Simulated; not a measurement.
Reactions of BH$_{6}$NSn (`N[BH][SnH3]`).

Program: an electronic-structure code. Geometries: PBE0-D4/def2-TZVP. ΔE: electronic, gas phase. CCSD(T)/CBS adds triple-zeta CCSD(T) − MP2 to the extrapolated MP2 energy (def2 sets, frozen cores). This one scheme is used for every species. def2 core potentials past Kr. For Ga, Sn outer-core shells are correlated without core-valence functions, which leaves a few kJ/mol of doubt a bond. Scalar relativity is left out up to krypton. One conformer a species, not always the lowest. Close contacts that the SMILES don't draw, and that count in the energies: Ga···S 2.53 Å in `S[PH][GaH2]`.

```csv
reaction,CCSD(T)/CBS(def2) (kcal/mol)
`N[BH][SnH3]` + `BC[SiH](C)F` → `C[SiH](F)[SnH3]` + `BCBN`,-2.4
`N[BH][SnH3]` + `S[PH][GaH2]` → `NBPS` + `[GaH2][SnH3]`,1.0
`N[BH][SnH3]` + `[SiH3]S` → `[SiH3][S][SnH3]` + `BN`,?
`N[BH][SnH3]` + dimethylamine → `CN(C)BN` + `[SnH4]`,-23.4
```

Problem. Fill in the missing values. (Best estimate.)

Solution. The program gave: `N[BH][SnH3]` + `[SiH3]S` → `[SiH3][S][SnH3]` + `BN`: -17.6 kcal/mol.

Largest T1 diagnostic: 0.014, for `S[PH][GaH2]`.

Wall-clock times of runs on species here (5 to 14 atoms): PBE0-D4/def2-TZVP relaxation (13 runs), 2.6 to 85 s each; PBE0-D4/def2-TZVP vibrational analysis (11 runs), 9 s to 3 min each. They ran on 2 to 4 threads of various AMD EPYC and Arm Neoverse processors (where recorded). Some hosts were shared, and the program was a development build.
